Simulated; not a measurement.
A nudged elastic band was laid between two geometries of Cl2H2HfO2 + H4Si (12 atoms, charge 0, multiplicity 1).

Computed with an electronic-structure code, RKS B3LYP-D4/def2-SVP.

| Item | Value |
| --- | --- |
| movable images | 7 |
| climbing image | yes |
| spring | 5.0 eV/Å² |
| optimiser | quadratic models (default) |
| start path | through a guess of the saddle point |
| force threshold | 0.05 eV/Å |
| iteration limit | 60 |
| end points | relaxed |

Initial state:

```xyz
12
Properties=species:S:1:pos:R:3
Hf -0.333 -0.415 0.185
O -0.612 -0.569 2.068
H -0.763 -0.664 3.010
Cl 1.993 -0.517 -0.319
Cl -1.333 1.582 -0.639
O -1.172 -1.881 -0.702
H -1.636 -2.660 -1.012
Si 1.876 2.913 1.314
H 3.254 2.630 1.804
H 1.860 2.965 -0.170
H 1.403 4.213 1.871
H 0.965 1.837 1.801
```

Final state:

```xyz
12
Properties=species:S:1:pos:R:3
Hf -0.264 0.443 -0.105
O -0.407 0.324 2.226
H -1.239 0.642 2.611
Cl 0.046 1.288 -2.293
Cl -2.555 1.089 0.343
O 0.305 -1.373 -0.174
H 0.484 -2.305 -0.313
Si 1.877 1.923 0.840
H 2.111 1.604 2.310
H 3.207 1.728 0.180
H 1.597 3.400 0.840
H 0.340 0.670 2.745
```

Q: What changes between the two ends?

A: Bonds broken: Si8–H12. Bonds formed: Hf1–Si8, O2–H12. Cl2H2HfO2 + H4Si becomes Cl2H6HfO2Si.

Q: Give the energies along the band, and the barrier.

A: It converged. The highest image is number 4 of 0 to 8, 2.01 eV above the first end and 0.82 eV above the last; the last end lies 1.18 eV above the first. The profile has 2 maxima (images 4, 7) with wells between them (image 6): this band takes more than one step, which may be the mechanism or a detour left from its start path. Neighbouring images differ by up to 1.5 eV, so the band resolves the path poorly. A vibrational analysis at the climbing image gives one clearly imaginary mode, 997i cm⁻¹: a first-order saddle point. The orbitals stay closed-shell, which can raise the energy where a bond breaks towards radicals; this wasn't checked here.

```csv
image,path coordinate (Å),energy (eV),Si8–H12 (Å),Hf1–Si8 (Å),O2–H12 (Å)
0,0.00,0.00,1.49,4.15,2.89
1,0.87,0.01,1.49,4.13,2.74
2,1.74,0.08,1.49,3.82,2.43
3,2.60,0.48,1.51,3.40,1.99
4,3.47,2.01,1.98,3.09,1.15
5,5.42,1.31,2.69,2.79,0.97
6,7.38,1.25,3.07,2.76,0.97
7,9.33,1.30,3.10,2.77,0.97
8,11.28,1.18,2.75,2.77,0.97
```

Q: What is the geometry of the highest image?

A: 
```xyz
12
Properties=species:S:1:pos:R:3
Hf 0.010 0.119 -0.021
O -0.362 0.166 2.080
H -1.149 0.188 2.647
Cl 2.052 -0.233 -1.168
Cl -1.459 1.598 -1.119
O -0.784 -1.610 -0.183
H -0.971 -2.546 -0.292
Si 1.691 2.334 1.317
H 3.098 1.903 1.582
H 1.688 3.058 0.002
H 1.351 3.378 2.345
H 0.339 1.078 2.022
```

The band took 33 iterations and roughly 30 core-minutes.

Time of the run: 8.5 min on 4 threads of Intel(R) Xeon(R) 6975P-C (Granite Rapids) (shared host), peak memory 0.48 GiB.
